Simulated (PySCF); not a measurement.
H₄N₂Zn (SMILES [NH2][Zn][NH2]), singlet, at a GFN2-xTB geometry (such geometries of metal compounds can be far from the true shape).

PySCF was given this input:
```python
from pyscf import gto, scf, dft, tdscf

mol = gto.M(
    atom='''
Zn    0.006582    0.146942    0.063914
N     1.151653    0.235476   -1.365862
H     1.938844   -0.397383   -1.318310
H     1.519156    1.119459   -1.685020
N    -1.188519   -0.770571    1.111702
H    -2.137879   -0.829503    0.769422
H    -1.259519   -0.555170    2.095613
''',
    basis='6-31g',
    charge=0,
    spin=0,
    verbose=4,
)

mf = dft.RKS(mol)
mf.xc = 'camb3lyp'
mf.kernel()
td = mf.TDA()
td.nstates = 5
td.kernel()
td.analyze()
```

### Question
What does this run give for the lowest excitation energy found, HOMO-LUMO gap, number of basis functions, dipole moment, HOMO energy?

### Answer

- lowest excitation energy found = 4.78 eV
- HOMO-LUMO gap = 8.00 eV
- number of basis functions = 53
- dipole moment = 2.34 D
- HOMO energy = -7.75 eV
